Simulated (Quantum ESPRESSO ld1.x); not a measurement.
Species: Cm III. Configuration: [Rn] 5f(up 3.5, down 3.5) 6d(up 0.5, down 0.5) 7s(up 0, down 0) (fractional occupations, a model configuration).

Method: scalar-relativistic Kohn-Sham, LDA (Slater exchange, VWN5 correlation), spin-polarised, spherical densities, point nucleus; computed with ld1.x of Quantum ESPRESSO 7.5.

Energy parts (hartree):
| part | energy |
|---|---|
| total | -31209.662 |
| kinetic | 37483.158 |
| electron-nucleus | -79680.734 |
| Hartree | 11482.492 |
| exchange-correlation | -494.578 |

Orbitals (lengths in bohr, moments of r in powers of bohr):
1s: occ. 2; eigenvalue (hartree) -4737.19; <1/r> 133.3; <r^2> 0.0002311
2s: occ. 2; eigenvalue (hartree) -900.999; <1/r> 31.40; <r^2> 0.003434
2p: occ. 6; eigenvalue (hartree) -736.243; <1/r> 25.51; <r^2> 0.003150
3s: occ. 2; eigenvalue (hartree) -231.065; <1/r> 11.52; <r^2> 0.02202
3p: occ. 6; eigenvalue (hartree) -185.843; <1/r> 9.875; <r^2> 0.02406
3d: occ. 10; eigenvalue (hartree) -149.353; <1/r> 9.116; <r^2> 0.02010
4s: occ. 2; eigenvalue (hartree) -60.7909; <1/r> 5.039; <r^2> 0.1007
4p: occ. 6; eigenvalue (hartree) -46.0575; <1/r> 4.374; <r^2> 0.1191
4d: occ. 10; eigenvalue (hartree) -32.1928; <1/r> 3.951; <r^2> 0.1292
4f: occ. 14; eigenvalue (hartree) -17.8106; <1/r> 3.613; <r^2> 0.1250
5s: occ. 2; eigenvalue (hartree) -14.2756; <1/r> 2.311; <r^2> 0.4191
5p: occ. 6; eigenvalue (hartree) -9.60712; <1/r> 1.977; <r^2> 0.5376
5d: occ. 10; eigenvalue (hartree) -4.96253; <1/r> 1.653; <r^2> 0.7347
5f: occ. 7; eigenvalue (hartree) -0.76809; <1/r> 1.096; <r^2> 1.810
6s: occ. 2; eigenvalue (hartree) -2.58416; <1/r> 0.9877; <r^2> 2.010
6p: occ. 6; eigenvalue (hartree) -1.47216; <1/r> 0.7737; <r^2> 3.139
6d: occ. 1; eigenvalue (hartree) -0.54366; <1/r> 0.4868; <r^2> 7.708
7s: occ. 0; eigenvalue (hartree) -0.59354; <1/r> 0.3835; <r^2> 11.94

The highest occupied level is 6d at -14.794 eV. The configuration is held as typed, so some empty levels lie below it. The density falls to 0.001 e/bohr^3 at r = 3.90 bohr.

Run time: the calculation behind this needed 1.9 s of wall time on one thread (processor not recorded).
